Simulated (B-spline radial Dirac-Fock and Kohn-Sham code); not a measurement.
Fr⁺: non-radiative channels of the L3 vacancy

System: francium as Fr⁺ in the configuration [Xe] 4f14 5d10 6s2 6p6.

These are calculated numbers from a B-spline atomic structure program; the model is independent-particle radiative and Coulomb Auger rates from relativistic LDA hole-state orbitals, with Dirac-Fock energies. Kinetic energies are configuration averages from the vacuum level; the two-hole energies are estimated from single-hole states.

```
transition  kinetic energy (eV)  width (meV)  share (%)
   L3-M1M3               6626.9          129        3.0
   L3-M2M3               6947.4          222        5.2
   L3-M2M5               7605.6         95.1        2.2
   L3-M3M3               7608.8          258        6.0
   L3-M3M4               8134.5          292        6.8
   L3-M3M5               8275.8          384        8.9
   L3-M4M5               8791.4          808       18.8
   L3-M5M5               8929.9          511       11.9
   L3-M3N2              10294.9         52.1        1.2
   L3-M3N3              10467.6          105        2.4
   L3-M3N4              10704.0         63.2        1.5
   L3-M3N5              10736.4         81.4        1.9
   L3-M5N3              11133.1         66.8        1.6
   L3-M4N5              11266.8          124        2.9
   L3-M5N4              11369.9          151        3.5
   L3-M5N5              11403.3          180        4.2
```

The listed channels hold 82 % of the non-radiative rate. Summed by principal shells, of 4.30 eV in all: LMM 65.1 %, LMN 26.7 %, LMO 4.3 %, LNN 2.5 %, LNO 0.8 %, LMP 0.3 %.
